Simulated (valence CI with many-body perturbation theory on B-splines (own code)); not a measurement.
E1 transitions of Ra75+

Calculated by relativistic CI+MBPT: three valence electrons over a frozen Dirac-Fock core [Ne], a basis of 11 s, 11 p, 10 d, 8 f, 5 g, 2 h functions for each j, with the one-electron correlation potential Σ1, the two-electron term Σ2, the three-electron term Σ3, Breit, model QED; selected CI, second order for the rest, scaled by the run's own slope (own B-spline code, finite nucleus).

No measured spectrum was set against this ion. As an estimate, large intervals hold to a few tenths of a per cent, small ones and those within an open d or f shell to about a per cent.

Lines 1 to 50 of 579 in falling wavelength, among levels below 5063.9 eV, chosen from the strongest by gf and those to the six lowest levels. Wavelengths and rates use the calculated energies. Electric multipoles are in the length gauge with retardation, E1 and E2 with the static RPA response of the core. Weak lines are less certain than strong ones. Lines between different terms over intervals too small for the method are left out, as are lines whose strength nearly cancels. The highest levels of a list are the least certain.

Levels are named by their leading jj configuration (3d3/2^4 stands for four electrons in 3d with j = 3/2), which in mixed levels can hold well under half, so a name can repeat and another be missing. Letters in brackets count levels of one name in rising energy.

| λ vac (Å) | Upper | Lower | A (s⁻¹) | S (a.u.) with core polarisation | S without |
| --- | --- | --- | --- | --- | --- |
| 134.8 | (3s 3p1/2 4p1/2) J=1/2 [a] | (3s 3p1/2 4s) J=1/2 [a] | 1.65e+10 | 3.99e-02 | 4.00e-02 |
| 134.1 | (3s 3p1/2 4p1/2) J=3/2 | (3s 3p1/2 4s) J=3/2 | 1.06e+10 | 5.07e-02 | 5.09e-02 |
| 124.5 | (3s^2 4p1/2) J=1/2 | (3s^2 4s) J=1/2 | 2.24e+10 | 4.27e-02 | 4.28e-02 |
| 109.7 | (3s 3p1/2 4p1/2) J=1/2 [b] | (3s 3p1/2 4s) J=3/2 | 2.92e+10 | 3.80e-02 | 3.81e-02 |
| 67.10 | (3s 3p1/2 3p3/2) J=3/2 [a] | (3s^2 3p3/2) J=3/2 | 3.17e+09 | 1.89e-03 | 1.92e-03 |
| 64.15 | (3p1/2 3d3/2 3d5/2) J=9/2 | (3s 3d3/2 3d5/2) J=7/2 [b] | 2.45e+10 | 3.19e-02 | 3.23e-02 |
| 63.75 | (3p1/2 3p3/2 3d5/2) J=9/2 | (3s 3p3/2 3d5/2) J=7/2 [b] | 1.50e+10 | 1.92e-02 | 1.95e-02 |
| 60.32 | (3p1/2 3d3/2 3d5/2) J=7/2 [a] | (3s 3d3/2 3d5/2) J=5/2 [a] | 2.12e+10 | 1.84e-02 | 1.86e-02 |
| 59.55 | (3s 3p1/2 3p3/2) J=5/2 | (3s^2 3p3/2) J=3/2 | 2.43e+10 | 1.52e-02 | 1.54e-02 |
| 59.38 | (3s 3p1/2 3d5/2) J=7/2 | (3s^2 3d5/2) J=5/2 | 3.77e+10 | 3.12e-02 | 3.16e-02 |
| 58.36 | (3p1/2 3d5/2^2) J=9/2 | (3s 3d5/2^2) J=7/2 | 5.46e+10 | 5.36e-02 | 5.43e-02 |
| 57.19 | (3p1/2 3d5/2^2) J=5/2 | (3s 3d5/2^2) J=3/2 | 4.55e+10 | 2.52e-02 | 2.55e-02 |
| 55.28 | (3p1/2 3p3/2 3d3/2) J=7/2 | (3s 3p3/2 3d3/2) J=7/2 | 2.86e+10 | 1.91e-02 | 1.93e-02 |
| 55.23 | (3s 3p1/2^2) J=1/2 | (3s^2 3p1/2) J=1/2 | 6.43e+10 | 1.07e-02 | 1.08e-02 |
| 55.07 | (3p1/2 3p3/2 3d5/2) J=5/2 [a] | (3s 3p3/2 3d5/2) J=3/2 [a] | 4.05e+10 | 2.00e-02 | 2.03e-02 |
| 53.82 | (3p1/2 3d5/2^2) J=3/2 | (3s 3d5/2^2) J=5/2 | 6.86e+10 | 2.11e-02 | 2.14e-02 |
| 53.70 | (3s 3p1/2 3p3/2) J=3/2 [b] | (3s^2 3p3/2) J=3/2 | 4.18e+10 | 1.28e-02 | 1.29e-02 |
| 53.65 | (3p1/2^2 3p3/2) J=3/2 | (3s 3p1/2 3p3/2) J=3/2 [b] | 5.62e+10 | 1.71e-02 | 1.74e-02 |
| 53.46 | (3p1/2^2 3d5/2) J=5/2 | (3s 3p1/2 3d5/2) J=3/2 | 5.49e+10 | 2.48e-02 | 2.51e-02 |
| 52.93 | (3p1/2 3d5/2^2) J=5/2 | (3s 3d5/2^2) J=5/2 | 5.06e+10 | 2.22e-02 | 2.25e-02 |
| 52.82 | (3p1/2 3d5/2^2) J=7/2 | (3s 3d5/2^2) J=9/2 | 6.74e+10 | 3.92e-02 | 3.97e-02 |
| 52.75 | (3s 3p1/2 3d3/2) J=3/2 [a] | (3s 3p1/2 3p3/2) J=5/2 | 1.57e+10 | 4.54e-03 | 4.60e-03 |
| 52.50 | (3p1/2 3p3/2 3d5/2) J=3/2 [a] | (3s 3p3/2 3d5/2) J=5/2 [a] | 6.42e+10 | 1.83e-02 | 1.86e-02 |
| 52.46 | (3p1/2^2 3d5/2) J=5/2 | (3s 3p1/2 3d5/2) J=5/2 [b] | 5.54e+10 | 2.37e-02 | 2.40e-02 |
| 51.88 | (3p1/2 3d3/2 3d5/2) J=7/2 [b] | (3s 3d3/2 3d5/2) J=9/2 | 6.63e+10 | 3.66e-02 | 3.70e-02 |
| 51.78 | (3s 3p1/2 3d3/2) J=5/2 | (3s 3p1/2 3p3/2) J=3/2 [b] | 1.58e+10 | 6.49e-03 | 6.58e-03 |
| 51.69 | (3p1/2 3p3/2^2) J=5/2 | (3s 3p3/2^2) J=5/2 | 4.04e+10 | 1.65e-02 | 1.67e-02 |
| 51.60 | (3p1/2 3p3/2 3d5/2) J=5/2 [a] | (3s 3p3/2 3d5/2) J=5/2 [a] | 4.03e+10 | 1.64e-02 | 1.66e-02 |
| 51.30 | (3p1/2 3d5/2^2) J=9/2 | (3s 3d5/2^2) J=9/2 | 4.45e+10 | 2.96e-02 | 3.00e-02 |
| 50.90 | (3p1/2 3p3/2 3d5/2) J=7/2 [b] | (3s 3p3/2 3d5/2) J=7/2 [a] | 3.58e+10 | 1.87e-02 | 1.89e-02 |
| 50.66 | (3p1/2 3p3/2 3d3/2) J=5/2 [a] | (3p1/2 3p3/2^2) J=5/2 | 4.60e+10 | 1.77e-02 | 1.79e-02 |
| 50.35 | (3s 3p1/2 3p3/2) J=1/2 | (3s^2 3p3/2) J=3/2 | 5.04e+10 | 6.35e-03 | 6.43e-03 |
| 50.08 | (3p1/2^2 3d3/2) J=3/2 | (3s 3p1/2 3d3/2) J=5/2 | 1.13e+11 | 2.80e-02 | 2.83e-02 |
| 50.01 | (3p1/2 3p3/2 3d5/2) J=5/2 [b] | (3s 3p3/2 3d5/2) J=7/2 [a] | 5.55e+10 | 2.06e-02 | 2.08e-02 |
| 49.84 | (3p1/2^2 3d5/2) J=5/2 | (3s 3p1/2 3d5/2) J=7/2 | 1.03e+11 | 3.79e-02 | 3.84e-02 |
| 49.69 | (3p1/2 3p3/2^2) J=3/2 | (3s 3p3/2^2) J=5/2 | 8.46e+10 | 2.05e-02 | 2.08e-02 |
| 49.68 | (3p1/2 3p3/2 3d5/2) J=7/2 [a] | (3s 3p3/2 3d5/2) J=9/2 | 7.94e+10 | 3.84e-02 | 3.90e-02 |
| 49.05 | (3p1/2 3p3/2 3d3/2) J=5/2 [b] | (3s 3p3/2 3d3/2) J=7/2 | 8.75e+10 | 3.06e-02 | 3.10e-02 |
| 48.85 | (3p1/2^2 3p3/2) J=3/2 | (3s 3p1/2 3p3/2) J=5/2 | 9.02e+10 | 2.08e-02 | 2.10e-02 |
| 48.45 | (3p1/2^2 3d3/2) J=3/2 | (3p1/2^2 3p3/2) J=3/2 | 7.64e+10 | 1.72e-02 | 1.74e-02 |
| 48.20 | (3p1/2 3p3/2 3d5/2) J=9/2 | (3s 3p3/2 3d5/2) J=9/2 | 5.60e+10 | 3.09e-02 | 3.13e-02 |
| 47.97 | (3s 3p1/2 3d3/2) J=3/2 [a] | (3s 3p1/2 3p3/2) J=3/2 [a] | 2.23e+10 | 4.86e-03 | 4.92e-03 |
| 47.30 | (3s 3p1/2 3d3/2) J=5/2 | (3s 3p1/2 3p3/2) J=5/2 | 1.51e+10 | 4.72e-03 | 4.78e-03 |
| 45.26 | (3s 3p1/2 3d3/2) J=1/2 | (3s 3p1/2 3p3/2) J=3/2 [b] | 2.38e+09 | 2.18e-04 | 2.21e-04 |
| 45.04 | (3p1/2 3d3/2 3d5/2) J=9/2 | (3p1/2 3p3/2 3d5/2) J=9/2 | 4.61e+10 | 2.08e-02 | 2.10e-02 |
| 44.72 | (3p1/2^2 3p3/2) J=3/2 | (3s 3p1/2 3p3/2) J=3/2 [a] | 9.27e+09 | 1.64e-03 | 1.66e-03 |
| 43.23 | (3s 3p1/2 3d3/2) J=3/2 [b] | (3s 3p1/2 3p3/2) J=3/2 [b] | 3.44e+09 | 5.49e-04 | 5.55e-04 |
| 40.47 | (3d3/2 3d5/2^2) J=11/2 | (3p3/2 3d5/2^2) J=11/2 | 3.40e+10 | 1.33e-02 | 1.35e-02 |
| 40.06 | (3s 3p1/2 3d3/2) J=3/2 [b] | (3s 3p1/2 3p3/2) J=5/2 | 1.16e+10 | 1.47e-03 | 1.49e-03 |
| 38.74 | (3s 3p1/2 3d3/2) J=1/2 | (3s 3p1/2 3p3/2) J=3/2 [a] | 8.47e+09 | 4.86e-04 | 4.92e-04 |

Cost: the calculation behind this took 1.7 min of wall time on one thread of Arm Neoverse N1. The host was shared, so the time is rough.
